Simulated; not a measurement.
`CC[SiH2]O` + H–F → `CC[SiH2]F` + H₂O at 600 K and 1 bar (ligand exchange at the Si–O bond).

Gas-phase electronic energies from the program, PBE0-D4/def2-TZVP geometries. CBS: MP2 limit from def2 TZ/QZ plus the TZ coupled-cluster correction, frozen cores. This one scheme is used for every species. Each species was taken in one conformer, which may not be the lowest.

| species | CCSD(T)/CBS energy (Eh) | H − E (kJ/mol) | S (J/(mol·K)) |
| --- | --- | --- | --- |
| `CC[SiH2]O` | -445.22590 | 314.2 | 423.6 |
| H–F | -100.39570 | 42.3 | 194.0 |
| `CC[SiH2]F` | -469.26003 | 279.5 | 403.5 |
| H₂O | -76.37941 | 76.8 | 212.8 |

H − E and S are ideal-gas, rigid-rotor, harmonic terms from PBE0-D4/def2-TZVP, for one conformer and one mirror image of each species. 1 Eh = 2625.50 kJ/mol, R = 8.31446 J/(mol·K).

By hand: ΔE, ΔH, ΔS and ΔG.

ΔE = (-469.26003) + (-76.37941) − (-445.22590) − (-100.39570) = -0.01784 Eh = -46.8 kJ/mol. Δ(H − E) = 279.5 + 76.8 − 314.2 − 42.3 = -0.2, so ΔH = -47.0 kJ/mol. ΔS = 403.5 + 212.8 − 423.6 − 194.0 = -1.3 J/(mol·K). ΔG = -47.0 − 600 × (-1.3)/1000 = -46.2 kJ/mol.

By hand: the equilibrium constant, and the temperature at which ΔG would vanish if ΔH and ΔS stayed fixed.

log₁₀ K = −ΔG/(RT ln 10) = 4.0. ΔG = 0 at ΔH/ΔS = 36154 K, far beyond where these terms or the molecules hold.

The number of gas molecules stays the same, so ΔS is small and ΔH decides. A doubt of 5 kJ/mol in ΔE shifts log₁₀ K by 0.4 here. Other conformers and mirror images would add mixing entropy, several J/(mol·K) or more a flexible species. These are equilibria of isolated gas molecules and say nothing of rates. Largest T1 diagnostic: 0.010 (customary marks: 0.02 for closed shells, 0.045 for open ones).

Wall times of runs on species here (2 to 12 atoms): PBE0-D4/def2-TZVP relaxation (4 runs), 0.76 to 22 s each on 2 to 4 threads, plus one NVIDIA H100 GPU for one of the runs; PBE0-D4/def2-TZVP vibrational analysis (4 runs), 0.8 s to 1.7 min each on 2 to 4 threads, plus one NVIDIA H100 GPU for one of the runs. They ran on AMD EPYC 7R13 or Intel Xeon Platinum 8581C (where recorded). Some hosts and some GPUs were shared, and the program was a development build.
